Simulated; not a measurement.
Gas-phase electronic energies from the program, PBE0-D4/def2-TZVP geometries. CBS: MP2 limit from def2 TZ/QZ plus the TZ coupled-cluster correction, frozen cores. This one scheme is used for every species. DFT in def2-TZVPP. B3LYP here is the variant with VWN-RPA as its local correlation; programs differ in this. HSE06 is defined as in plane-wave codes. For Ge outer-core shells are correlated without core-valence functions, which leaves a few kJ/mol of doubt a bond. Scalar relativity is left out up to krypton.

Consider the ligand exchange at a Zn–C bond: `C#[C][ZnH]` + `[OH][GeH3]` → `[ZnH][O][GeH3]` + `C#C`.

`C#[C][ZnH]`:

```xyz
5

C     0.742    1.114   -0.824
C     0.173    0.254   -0.190
Zn   -0.717   -1.079    0.797
H     1.243    1.871   -1.382
H    -1.441   -2.160    1.599
```

`[OH][GeH3]`:

Cartesian coordinates in Å:
```
O -1.170 -0.552 0.457
Ge 0.417 0.139 0.029
H -1.784 -0.551 -0.279
H 1.232 0.044 1.321
H 0.247 1.602 -0.424
H 1.059 -0.683 -1.105
```

`[ZnH][O][GeH3]`:

```xyz
7

Zn   -0.020   -1.538    1.461
O     0.296   -0.750   -0.085
Ge    0.048    0.808   -0.861
H    -0.261   -2.277    2.757
H    -0.955    1.663   -0.052
H     1.400    1.544   -0.945
H    -0.508    0.552   -2.275
```

`C#C`:

```xyz
4

C    -0.450    0.048   -0.392
C     0.450   -0.048    0.392
H    -1.250    0.133   -1.089
H     1.250   -0.133    1.089
```

```csv
level,ΔE (eV)
BLYP-D4,-0.17
B3LYP-D4,-0.15
HSE06-D4,-0.07
CAM-B3LYP-D4,-0.17
PBE-QIDH,-0.09
B3LYP,-0.13
LC-ωPBE,-0.11
SCS-MP2/def2-QZVPP,-0.19
```

(1) What does CCSD(T)/CBS give? (Best estimate.)

Largest T1 diagnostic among the species: 0.016.

Answers

(1) The calculation gave: -0.18 eV. The listed levels differ from it by 0.01, 0.03, 0.11, 0.01, 0.09, 0.05, 0.07, -0.01 eV.

Leaving LDA and LC-ωPBE aside and taking each functional with its dispersion term where it has one, the values spread over 0.10 eV, from BLYP-D4 to HSE06-D4. LDA lies −0.03 eV from PBE without D4. At CCSD(T), def2-SVP lies −0.07 eV from the extrapolated value and def2-TZVPP +0.07 eV.

Wall times of runs on species here (4 to 7 atoms): CCSD(T)/def2-SVP single point (2 runs), 0.25 to 0.45 s each; PBE0-D4/def2-TZVPP single point (4 runs), 0.4 to 2.8 s each; CAM-B3LYP-D4/def2-TZVPP single point (4 runs), 0.4 to 3.2 s each; CCSD(T)/def2-TZVPP single point (2 runs), 1.1 to 2.5 s each; PBE0-D4/def2-TZVP relaxation (4 runs), 2.2 to 45 s each; CCSD(T)/def2-QZVPP single point (2 runs), 10 to 29 s each. They ran on 2 to 4 threads of Intel Xeon 6975P-C or Intel Xeon Platinum 8488C (where recorded). Some hosts were shared, and the program was a development build.
